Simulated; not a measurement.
Species: At. Configuration: [Hg] 6p5 (the NIST ground configuration). All-electron calculation, scalar-relativistic Kohn-Sham, SOGGA, spin-polarised, spherical densities, finite nucleus; open shells are filled with parallel spins first (spin-orbit coupling, left out, can overturn this in heavy ions); Fermi nuclear charge, rms radius 5.5391 fm. Program: a radial shooting solver on a logarithmic mesh with Libxc functionals.

Normalised radial functions P(r) = r R(r), r in bohr:

r,5p down,5d down,6p down
0.002325,0.0139,0.0001,0.0043
0.003697,0.0291,0.0005,0.0091
0.005833,0.0589,0.0016,0.0183
0.009203,0.1139,0.0053,0.0354
0.01452,0.2023,0.0167,0.0629
0.02291,0.3076,0.0489,0.0956
0.03614,0.3414,0.1268,0.1059
0.05703,0.1353,0.2669,0.0415
0.0907,-0.3260,0.3883,-0.1019
0.1431,-0.4215,0.2149,-0.1289
0.2258,0.3475,-0.3407,0.1124
0.3562,0.6038,-0.5117,0.1733
0.562,-0.6443,0.3177,-0.2268
0.8867,-1.2373,1.0600,-0.2294
1.399,-0.5296,0.7856,0.3884
2.225,-0.0636,0.2352,0.6972
3.511,-0.0017,0.0274,0.4447
5.539,0.0000,0.0008,0.1334
8.739,0.0000,0.0000,0.0160

5p down: eigenvalue -116.65 eV, 3 radial nodes at r = 0.0662, 0.190, 0.459 bohr, <r> = 0.895 bohr, 90 % of the charge inside 1.28 bohr. 5d down: eigenvalue -39.443 eV, 2 radial nodes at r = 0.174, 0.490 bohr, <r> = 1.12 bohr, 90 % of the charge inside 1.67 bohr. 6p down: eigenvalue -6.294 eV, 4 radial nodes at r = 0.0661, 0.189, 0.445, 1.07 bohr, <r> = 2.64 bohr, 90 % of the charge inside 3.96 bohr.

Time and hardware: the run behind this took 0.31 s on one thread (processor not recorded).
